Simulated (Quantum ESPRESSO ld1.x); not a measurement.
Values are calculated unless marked as measured or tabulated.
All-electron atom: Fm96+ in [He] 2s2. Level of theory: Dirac Kohn-Sham, PBEsol, spin-unpolarised, spherical densities, point nucleus (ld1.x of Quantum ESPRESSO 7.5).

Radial electron density D(r) = 4 pi r^2 rho(r):

```
   r/bohr * D(r) (the largest magnitude, 143, reaches the edge; | marks zero)
0.0007982 |         *
0.0008716 |          *
0.0009594 |            *
 0.001048 |             *
 0.001153 |               *
 0.001259 |                 *
 0.001386 |                  *
 0.001514 |                    *
 0.001666 |                       *
  0.00182 |                         *
 0.002003 |                           *
 0.002187 |                              *
 0.002407 |                                 *
 0.002629 |                                   *
 0.002894 |                                      *
  0.00316 |                                         *
 0.003478 |                                           *
 0.003829 |                                              *
 0.004181 |                                                *
 0.004602 |                                                  *
 0.005026 |                                                    *
 0.005532 |                                                     *
 0.006041 |                                                      *
  0.00665 |                                                      *
 0.007261 |                                                     *
 0.007993 |                                                    *
 0.008728 |                                                  *
 0.009608 |                                               *
  0.01049 |                                            *
  0.01155 |                                        *
  0.01261 |                                    *
  0.01388 |                                *
  0.01516 |                            *
  0.01669 |                        *
  0.01822 |                    *
  0.02006 |                  *
   0.0219 |                *
  0.02411 |               *
  0.02654 |              *
  0.02898 |              *
   0.0319 |               *
  0.03483 |                *
  0.03834 |                *
  0.04187 |                *
  0.04609 |               *
  0.05033 |              *
   0.0554 |            *
   0.0605 |         *
  0.06659 |       *
  0.07272 |     *
  0.08004 |   *
  0.08741 | *
  0.09621 |*
   0.1051 |*
   0.1157 *
   0.1263 *
    0.139 *
   0.1518 *
   0.1671 *
```

D(r) has 2 maxima, at r = 0.00644, 0.0393 bohr, and minima at 0.0263 bohr, inside which lie 2.16 electrons.

Timing: the calculation behind this took 0.53 s on one thread (processor not recorded).
